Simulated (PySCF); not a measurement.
Isomers of C8H10FP.

All values: PBE0/pcSseg-1 (PySCF) at GFN2-xTB geometries, gas phase, one conformer each.

Problem. Rank by the lowest Hirshfeld charge on any atom, lowest value first.
A. `[CH3:1][CH:2]([CH3:3])[c:4]1[cH:5][cH:6][cH:7][c:8]([F:9])[p:10]1` with C1–C2–C4–C5 -118°
B. `[CH3:1][P:2]([CH3:3])[c:4]1[cH:5][cH:6][cH:7][cH:8][c:9]1[F:10]` with C1–P2–C4–C5 15°
C. `[CH2:1]=[P@:2]1([C:3]#[C:4][CH3:5])[CH2:6][CH:7]=[C:8]([F:9])[CH2:10]1` with C1–P2–C6–C7 -112°, P2–C6–C7–C8 -20°, C7–C8–C10–P2 20°, C1–P2–C10–C8 94°

Solution. C (-0.308 e), B (-0.170 e), A (-0.121 e).

Problem. Rank by dipole moment, highest first.
A. `[CH3:1][CH:2]([CH3:3])[c:4]1[cH:5][cH:6][cH:7][c:8]([F:9])[p:10]1` with C1–C2–C4–C5 -118°
B. `[CH:1]#[C:2][CH2:3][P:4]1[CH2:5][C:6]([CH3:7])=[C:8]([F:9])[CH2:10]1` with C2–C3–P4–C5 -70°, C3–P4–C5–C6 -79°, P4–C5–C6–C7 167°, C6–C8–C10–P4 14°, C3–P4–C10–C8 80°
C. `[CH2:1]=[P@:2]1([C:3]#[C:4][CH3:5])[CH2:6][CH:7]=[C:8]([F:9])[CH2:10]1` with C1–P2–C6–C7 -112°, P2–C6–C7–C8 -20°, C7–C8–C10–P2 20°, C1–P2–C10–C8 94°
D. `[CH3:1]/[CH:2]=[CH:3]\[P:4]1[CH:5]=[CH:6][CH:7]([F:8])[CH:9]=[CH:10]1` with C2–C3–P4–C5 175°, C3–P4–C5–C6 137°, C5–C6–C7–F8 -163°, C6–C7–C9–C10 42°, C3–P4–C10–C9 -136°
E. `[F:1][CH:2]1[CH:3]=[CH:4][P:5]([CH:6]2[CH2:7][CH2:8]2)[CH:9]=[CH:10]1` with C4–P5–C6–C7 -97°, F1–C2–C3–C4 163°, C3–C4–P5–C6 -135°, P5–C6–C7–C8 -108°, C4–P5–C9–C10 36°
F. `[CH3:1][CH2:2][PH:3][c:4]1[cH:5][cH:6][c:7]([F:8])[cH:9][cH:10]1` with C1–C2–P3–C4 -168°, C2–P3–C4–C5 104°

Solution. C (3.36 D), A (2.83 D), D (2.29 D), E (2.13 D), F (1.61 D), B (0.69 D).

Problem. Rank by HOMO–LUMO gap, lowest first.
A. `[CH:1]#[C:2][CH2:3][P:4]1[CH2:5][CH2:6][C:7]([F:8])=[C:9]1[CH3:10]` with C2–C3–P4–C5 49°
B. `[CH3:1][P:2]([CH3:3])[c:4]1[cH:5][cH:6][cH:7][cH:8][c:9]1[F:10]` with C1–P2–C4–C5 15°
C. `[CH3:1][CH:2]([CH3:3])[c:4]1[cH:5][cH:6][cH:7][c:8]([F:9])[p:10]1` with C1–C2–C4–C5 -118°
D. `[CH3:1][CH2:2][PH:3][c:4]1[cH:5][cH:6][cH:7][c:8]([F:9])[cH:10]1` with C1–C2–P3–C4 -52°, C2–P3–C4–C5 -72°
E. `[CH:1]#[C:2][CH2:3][P:4]1[CH2:5][C:6]([CH3:7])=[C:8]([F:9])[CH2:10]1` with C2–C3–P4–C5 -70°, C3–P4–C5–C6 -79°, P4–C5–C6–C7 167°, C6–C8–C10–P4 14°, C3–P4–C10–C8 80°
F. `[CH2:1]=[CH:2][c:3]1[c:4]([CH3:5])[pH:6][c:7]([CH3:8])[c:9]1[F:10]` with C1–C2–C3–C4 180°

Solution. F (4.78 eV), C (5.43 eV), B (5.85 eV), D (6.00 eV), A (6.60 eV), E (7.27 eV).

All values together:

| SMILES | μ (D) | HOMO (eV) | LUMO (eV) | lowest IAO charge (e) | highest IAO charge (e) | lowest Hirshfeld charge (e) | highest Hirshfeld charge (e) |
| --- | --- | --- | --- | --- | --- | --- | --- |
| C=Cc1c(C)[pH]c(C)c1F | 1.40 | -6.16 | -1.38 | -0.427 (C) | +0.402 (P) | -0.124 (C) | +0.128 (P) |
| CCPc1ccc(F)cc1 | 1.61 | -6.66 | -0.62 | -0.418 (C) | +0.350 (P) | -0.120 (C) | +0.113 (P) |
| CC(C)c1cccc(F)p1 | 2.83 | -7.08 | -1.65 | -0.414 (C) | +0.315 (P) | -0.121 (C) | +0.088 (P) |
| CP(C)c1ccc(F)cc1 | 1.54 | -6.78 | -0.69 | -0.608 (C) | +0.504 (P) | -0.169 (C) | +0.155 (P) |
| C#CCP1CCC(F)=C1C | 1.08 | -6.45 | 0.15 | -0.459 (C) | +0.500 (P) | -0.123 (C) | +0.156 (P) |
| C/C=C\P1C=CC(F)C=C1 | 2.29 | -6.52 | -0.40 | -0.430 (C) | +0.537 (P) | -0.118 (C/F) | +0.167 (P) |
| C=[P@]1(C#CC)CC=C(F)C1 | 3.36 | -5.53 | -0.27 | -0.873 (C) | +1.196 (P) | -0.308 (C) | +0.378 (P) |
| CP(C)c1ccccc1F | 2.17 | -6.46 | -0.61 | -0.614 (C) | +0.532 (P) | -0.170 (C) | +0.149 (P) |
| CCPc1cccc(F)c1 | 1.84 | -6.72 | -0.72 | -0.423 (C) | +0.360 (P) | -0.122 (C) | +0.114 (P) |
| FC1C=CP(C2CC2)C=C1 | 2.13 | -6.67 | -0.34 | -0.357 (C) | +0.539 (P) | -0.118 (F) | +0.167 (P) |
| C#CCP1CC(C)=C(F)C1 | 0.69 | -6.88 | 0.38 | -0.470 (C) | +0.510 (P) | -0.126 (C) | +0.169 (P) |

Conformers: `[CH2:1]=[CH:2][c:3]1[c:4]([CH3:5])[pH:6][c:7]([CH3:8])[c:9]1[F:10]` with C1–C2–C3–C4 180°; `[CH3:1][CH2:2][PH:3][c:4]1[cH:5][cH:6][c:7]([F:8])[cH:9][cH:10]1` with C1–C2–P3–C4 -168°, C2–P3–C4–C5 104°; `[CH3:1][CH:2]([CH3:3])[c:4]1[cH:5][cH:6][cH:7][c:8]([F:9])[p:10]1` with C1–C2–C4–C5 -118°; `[CH3:1][P:2]([CH3:3])[c:4]1[cH:5][cH:6][c:7]([F:8])[cH:9][cH:10]1` with C1–P2–C4–C5 -130°; `[CH:1]#[C:2][CH2:3][P:4]1[CH2:5][CH2:6][C:7]([F:8])=[C:9]1[CH3:10]` with C2–C3–P4–C5 49°; `[CH3:1]/[CH:2]=[CH:3]\[P:4]1[CH:5]=[CH:6][CH:7]([F:8])[CH:9]=[CH:10]1` with C2–C3–P4–C5 175°, C3–P4–C5–C6 137°, C5–C6–C7–F8 -163°, C6–C7–C9–C10 42°, C3–P4–C10–C9 -136°; `[CH2:1]=[P@:2]1([C:3]#[C:4][CH3:5])[CH2:6][CH:7]=[C:8]([F:9])[CH2:10]1` with C1–P2–C6–C7 -112°, P2–C6–C7–C8 -20°, C7–C8–C10–P2 20°, C1–P2–C10–C8 94°; `[CH3:1][P:2]([CH3:3])[c:4]1[cH:5][cH:6][cH:7][cH:8][c:9]1[F:10]` with C1–P2–C4–C5 15°; `[CH3:1][CH2:2][PH:3][c:4]1[cH:5][cH:6][cH:7][c:8]([F:9])[cH:10]1` with C1–C2–P3–C4 -52°, C2–P3–C4–C5 -72°; `[F:1][CH:2]1[CH:3]=[CH:4][P:5]([CH:6]2[CH2:7][CH2:8]2)[CH:9]=[CH:10]1` with C4–P5–C6–C7 -97°, F1–C2–C3–C4 163°, C3–C4–P5–C6 -135°, P5–C6–C7–C8 -108°, C4–P5–C9–C10 36°; `[CH:1]#[C:2][CH2:3][P:4]1[CH2:5][C:6]([CH3:7])=[C:8]([F:9])[CH2:10]1` with C2–C3–P4–C5 -70°, C3–P4–C5–C6 -79°, P4–C5–C6–C7 167°, C6–C8–C10–P4 14°, C3–P4–C10–C8 80°.

Timing: 11 timed runs behind this (PBE0/pcSseg-1 NMR shielding; inputs of 20 atoms) took 38 s to 3.2 min of wall time each (median 63 s), on one thread of Arm Neoverse V1 or Arm Neoverse V2 (where recorded). Some hosts were shared with other jobs, which can slow a run.
